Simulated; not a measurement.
Results of a calculation; reference values are marked as such.
Task: Ionisation of Ac15+, [Xe] 4f14 5d6, to Ac16+, [Xe] 4f14 5d5, under several functionals. Scalar-relativistic Kohn-Sham, spin-polarised, spherical densities, point nucleus; open shells are filled with parallel spins first (spin-orbit coupling, left out, can overturn this in heavy ions); a radial shooting solver on a logarithmic mesh with Libxc functionals. Known Delta-SCF values: OLYP 331.96 eV. What does PBE give, and what is its highest occupied eigenvalue?

Result: 331.29 eV by Delta-SCF; the 5d eigenvalue is -319.31 eV. NIST: 330 eV (theoretical).

Timing: 8 timed runs behind this took 0.28 to 0.3 s of wall time each (median 0.29 s), on one thread of Arm Neoverse V2. The hosts were shared, so the times are rough.
